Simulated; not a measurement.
Reactions of `CN=COC`.

Gas-phase electronic energies from the program, PBE0-D4/def2-TZVP geometries. CBS: MP2 limit from def2 TZ/QZ plus the TZ coupled-cluster correction, frozen cores. This one scheme is used for every species, atoms too. For atomizations the MP2-based limit and the directly extrapolated one differ by several kJ/mol either way, and by 10 to 25 for some Ge, Se and Sn compounds, so smaller differences from it don't rank the levels. Double bonds are as drawn, so ΔE can hold a change between cis and trans. Functionals use def2-TZVPP. B3LYP here is the variant with VWN-RPA as its local correlation; programs differ in this. Open shells (•) are unrestricted, without spin–orbit coupling. Spin–orbit coupling would lower the free atoms: a little for C, O. Bonds to Ga, Ge are less sure, by a few kJ/mol each and by 10 to 20 or more in all where they break to atoms, as the def2 sets lack core-valence functions. Scalar relativity is left out up to krypton. Each species was taken in one conformer, which may not be the lowest.

```
                                                            reaction  B3LYP-D4 (kcal/mol)
                                             `C/N=C/OC` → `C=C(O)NC`                 -2.9
                                             `C/N=C/OC` → `CC(N)C=O`                 -6.7
`C/N=C/OC` + `[OH][Ga]([SH])[SH]` → `C[O][Ga]([SH])[SH]` + `C/N=C/O`                  2.7
                                  `C/N=C/OC` → 3 C• + 7 H• + N• + O•               1134.6
   `C/N=C/OC` + `O[SiH2][S][GeH3]` → `CO[SiH2][S][GeH3]` + `C/N=C/O`                  2.3
                                             `C/N=C/OC` → `C=C(N)OC`                  1.0
                                             `C/N=C/OC` → `CCC(N)=O`                -32.2
                                `C/N=C/OC` + H₂O → `C/N=C/O` + CH₃OH                  3.0
                                              `C/N=C/OC` → `C1COCN1`                  5.0
                                               `C/N=C/OC` → `CCNC=O`                -23.8
```

(1) Give the CCSD(T)/CBS values in the same order. (Best estimate.)

Largest T1 diagnostic: 0.014, for `CCNC=O`.

Answers

(1) The program gave: -3.8, -9.7, 3.4, 1128.5, 3.0, 0.5, -33.0, 4.0, 0.6, -23.8 kcal/mol.

Wall-clock times of runs on species here (3 to 13 atoms): PBE0-D4/def2-TZVPP single point (14 runs), 0.2 to 7 s each on 2 to 4 threads, plus one NVIDIA H100 GPU for one of the runs; B3LYP-D4/def2-TZVPP single point (14 runs), 0.25 to 10 s each on 2 to 4 threads, plus one NVIDIA H100 GPU for one of the runs; CCSD(T)/def2-TZVPP single point (14 runs), 0.3 s to 4.2 min each on 2 to 4 threads, plus one NVIDIA H100 GPU for 2 of the runs; PBE0-D4/def2-TZVP vibrational analysis (12 runs), 0.8 s to 3.7 min each on 2 to 4 threads. They ran on various AMD EPYC, Arm Neoverse and Intel Xeon processors (where recorded). Some hosts and some GPUs were shared, and the program was a development build.
